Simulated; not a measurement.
Program: an electronic-structure code. Geometries: PBE0-D4/def2-TZVP. ΔE: electronic, gas phase. CBS: MP2 limit from def2 TZ/QZ plus the TZ coupled-cluster correction, frozen cores. This one scheme is used for every species. Functionals use def2-TZVPP. Each species was taken in one conformer, which may not be the lowest.

Consider the substitution at a C–C bond: `FC(F)(F)C(F)(F)C(F)(F)F` + `OC(F)(F)F` → `FC(F)(F)OC(F)(F)C(F)(F)F` + trifluoromethane.

| species | r2SCANh energy (Eh) |
| --- | --- |
| `FC(F)(F)C(F)(F)C(F)(F)F` | -913.04801 |
| `OC(F)(F)F` | -413.46722 |
| `FC(F)(F)OC(F)(F)C(F)(F)F` | -988.27665 |
| `FC(F)F` | -338.23244 |

Work out ΔE.

ΔE = (-988.27665) + (-338.23244) − (-913.04801) − (-413.46722) = 0.00614 Eh = +16.1 kJ/mol. CCSD(T)/CBS gives +18.0 kJ/mol.

Largest T1 diagnostic among the species: 0.012.

In def2-TZVPP, CCSD(T) changes the Hartree–Fock value by +7.6 kJ/mol (the triples alone add −0.1 kJ/mol) and MP2 changes it by +8.3 kJ/mol. Leaving LDA and LC-ωPBE aside and taking each functional with its dispersion term where it has one, the values, not all of them listed here, spread over 5.1 kJ/mol, from BHLYP-D4 to ωB97M-V.

Wall times of runs on species here: PBE0-D4/def2-TZVP vibrational analysis (4 runs), 11 s to 2.5 min each. They ran on 2 to 4 threads of AMD EPYC 7R13 or Arm Neoverse V2 (where recorded), plus one NVIDIA H100 GPU for 2 of the runs. Some shared hosts and GPUs; development build.
